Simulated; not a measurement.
The same path of CH4Cl2FIn (9 atoms, charge 0, multiplicity 1) was run twice with different band settings. Lost on the way: In1–C2, F8–H9. Made: C2–H9.

The calculation used RKS CAM-B3LYP-D4/def2-SVP.

Relaxed end points:

```xyz
9
Properties=species:S:1:pos:R:3
In 0.150 -0.168 0.592
C 0.112 0.506 2.610
H -0.885 0.328 3.031
H 0.867 -0.045 3.185
H 0.343 1.579 2.638
Cl 1.880 -0.023 -0.974
Cl -1.908 -0.716 -0.559
F -0.121 -2.526 0.690
H -0.909 -2.401 0.158
```

```xyz
9
Properties=species:S:1:pos:R:3
In -0.124 -0.769 -0.259
C 0.010 -0.105 2.540
H -0.993 0.268 2.290
H 0.169 0.023 3.620
H 0.787 0.480 2.022
Cl 1.744 0.413 -0.946
Cl -2.284 -0.005 -0.584
F 0.119 -2.591 0.369
H 0.100 -1.181 2.319
```

Common settings: movable images 5; climbing image yes; spring 5.0 eV/Å²; optimiser quadratic models (default); force threshold 0.05 eV/Å; iteration limit 60; end points relaxed.

| run | start path |
| --- | --- |
| 1 | through a guess of the saddle point |
| 2 | straight line |

Question: What does each run give, and how far can it be trusted?

Answer: Run 1: converged after 15 iterations, highest image 1.089 eV above the first end. The profile has 2 maxima (images 3, 5) with wells between them (image 4): this band takes more than one step, which may be the mechanism or a detour left from its start path. Neighbouring images differ by up to 1.2 eV, so the band resolves the path poorly. A vibrational analysis at the climbing image gives one clearly imaginary mode, 1221i cm⁻¹: a first-order saddle point.
Run 2: converged after 18 iterations, highest image 1.088 eV above the first end. Another band between the same ends (5 images) ends at a top of the same energy, where a vibrational analysis finds 1 clearly imaginary mode.
The orbitals stay closed-shell, which can raise the energy where a bond breaks towards radicals; this wasn't checked here.

Wall times: CAM-B3LYP-D4/def2-SVP relaxation (2 runs, 9 atoms), 46 to 89 s each; CAM-B3LYP-D4/def2-SVP vibrational analysis, 82 s; CAM-B3LYP-D4/def2-SVP path search (2 runs, 9 atoms), 3 to 3.2 min each. They ran on 4 threads of Arm Neoverse V2. Launch command: `dft run input.yaml --threads 4 --pin off --max-ram 5120MiB --backend cpu --events-out ev --progress --plain --runs-dir out`. This isn't a like-for-like benchmark. The hosts were shared, and the program was a development build.
